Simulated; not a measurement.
Ru(C5H4Me)(CO)2(SiCl3) (C8H7Cl3O2RuSi) was relaxed with PBE0-D4 (def2-SVP) in these states: neutral singlet, neutral triplet. The geometries follow in no particular order.

In the def2 sets Ru takes a core potential; there is no spin–orbit coupling.

A:

```xyz
22

Ru   -0.528   -0.026    0.549
C     1.710   -0.357   -0.158
C     2.898   -0.001    0.669
C     1.007   -1.623   -0.146
C     0.000   -1.596   -1.139
C    -0.019   -0.282   -1.685
C     1.072    0.456   -1.117
H     2.949    1.083    0.842
H     3.826   -0.304    0.157
H     2.878   -0.507    1.644
H     1.267   -2.480    0.476
H    -0.699   -2.395   -1.380
H    -0.669    0.066   -2.486
H     1.323    1.490   -1.351
C    -0.326    1.721    1.518
O    -0.537    2.302    2.494
C    -1.813   -1.008    1.486
O    -2.589   -1.621    2.066
Si   -2.446    1.001   -0.345
Cl   -1.957    2.635   -1.537
Cl   -3.530   -0.274   -1.585
Cl   -3.817    1.719    1.027
```

B:

```xyz
22

Ru    0.148    0.351   -0.555
C     0.296   -0.222    1.648
C     1.545   -0.453    2.430
C    -0.426    0.996    1.537
C    -1.612    0.762    0.762
C    -1.633   -0.617    0.409
C    -0.449   -1.220    0.923
H     2.173   -1.226    1.966
H     1.296   -0.793    3.448
H     2.139    0.467    2.517
H    -0.130    1.949    1.975
H    -2.380    1.494    0.516
H    -2.411   -1.120   -0.164
H    -0.176   -2.270    0.823
C     1.796   -0.296   -1.143
O     2.813   -0.722   -1.455
C     0.440    2.018   -1.343
O     0.602    3.061   -1.787
Si   -0.740   -0.339   -2.594
Cl   -0.979   -2.410   -2.696
Cl   -2.655    0.424   -2.922
Cl    0.342    0.165   -4.294
```

Judge from the bond lengths which geometry belongs to which state (an estimate).

A is the neutral triplet (Ru1–C15 2.008 Å, Ru1–C5 2.365 Å, Ru1–C7 2.360 Å); B is the neutral singlet (Ru1–C15 1.866 Å, Ru1–C5 2.236 Å, Ru1–C7 2.237 Å).

At PBE0-D4/def2-SVP a singlet lies 2.85 eV below the neutral triplet.

Time and hardware: of two timed runs behind this (PBE0-D4/def2-SVP relaxation; inputs of 22 atoms), the shorter took 2.2 min of wall time and the longer 10 min, on 4 threads of Arm Neoverse V2. Launch command: `dft run in.yaml --threads 4 --pin off --events-out ev --progress --plain --max-ram 6963MiB`. The hosts were shared, and the program was a development build.
